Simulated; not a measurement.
Geometry (Å), basis def2-TZVPD:
```xyz
5

B     -0.63828     0.19446     0.00070
N      0.63078    -0.32100    -0.00355
H     -1.61807    -0.55360    -0.02142
H     -0.93313     1.40011     0.02575
H      1.32712     0.42819     0.01699
```

Output of a run of the program:

```
Functional definition: PBE
integrals: 0.02 GiB planned
497 factors; their error is unknown
mean field: 0.20 GiB planned
mean field evaluation 1: about -2211.6853 eV, gradient 2.3e1 eV
mean field evaluation 2: about -2205.6380 eV, gradient 5.4e1 eV
mean field evaluation 4: about -2213.2738 eV, gradient 3.5e0 eV
mean field evaluation 8: about -2213.2985 eV, gradient 4.4e-2 eV
mean field evaluation 16: about -2213.2985 eV, gradient 6.1e-5 eV
mean field -2213.29854102 eV, -81.3372211547 hartree, gradient 6.1e-5 eV, S^2 0.000000; 0 other end points of the search recorded, 0 dependent functions left out
the calculation of the forces begins
reference -2213.29858976 eV, -81.3372229459 hartree; 8, 8 occupied and 93, 93 virtual orbitals, 497 factors
Total energy: -2213.29858976 eV, -81.3372229459 hartree
Atom 0 at    -0.638281     0.194457     0.000700 Å, force    -0.295972     0.056723    -0.000417 eV/Å
Atom 1 at     0.630784    -0.320999    -0.003546 Å, force     0.232227    -0.373059    -0.006954 eV/Å
Atom 2 at    -1.618074    -0.553600    -0.021420 Å, force    -0.152455    -0.127425    -0.003686 eV/Å
Atom 3 at    -0.933128     1.400113     0.025751 Å, force    -0.018860     0.219904     0.004767 eV/Å
Atom 4 at     1.327121     0.428191     0.016995 Å, force     0.235059     0.223857     0.006290 eV/Å
Dipole moment:     0.166755     0.224756     0.005924 e Å
```

Task: Write an input that produces this run.

Result: One answer among several that fit: 
Input:
```yaml
crystal:
  periodic: [false, false, false]
  atoms:
    - {symbol: B, position_ang: [-0.63828070, 0.19445736, 0.00069969]}
    - {symbol: N, position_ang: [0.63078365, -0.32099861, -0.00354644]}
    - {symbol: H, position_ang: [-1.61807449, -0.55359993, -0.02141969]}
    - {symbol: H, position_ang: [-0.93312821, 1.40011256, 0.02575142]}
    - {symbol: H, position_ang: [1.32712062, 0.42819083, 0.01699493]}
basis:
  gaussian:
    orbitals: def2-TZVPD
hamiltonian:
  xc: {name: PBE}
total_charge: -1
output: {forces: true}
```
